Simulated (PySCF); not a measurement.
Levels of Bh⁸⁸⁺ from EOM-EA-GCCSD

Reference: closed-shell Bh⁸⁹⁺, [Ar]; one electron is added. Calculated with PySCF 2.14, two-component X2C-1e with screened spin-orbit coupling, an even-tempered Gaussian basis (16 s from 14 bohr⁻², ratio 2.6; 15 p from 19 bohr⁻², ratio 2.6; 5 d from 19 bohr⁻², ratio 2.8; 3 f from 280 bohr⁻², ratio 2.8); frozen [Ne]; the 56 highest virtual spinors dropped; of the others 54 kept and the rest restored at second order. No Breit or QED terms. Binding energies in eV.

```json
{"level": "3d3/2", "Koopmans": "13278.8", "second order": "13280.4", "EOM-CCSD": "13280.3"}
{"level": "3d5/2", "Koopmans": "12862.4", "second order": "12863.5", "EOM-CCSD": "12863.3"}
```

For comparison, the ionisation energy of Bh⁸⁸⁺ is 13300 ± 300 eV (theoretical estimate listed by NIST; NIST Atomic Spectra Database, ionization energies).

Only part of the computed levels is shown.
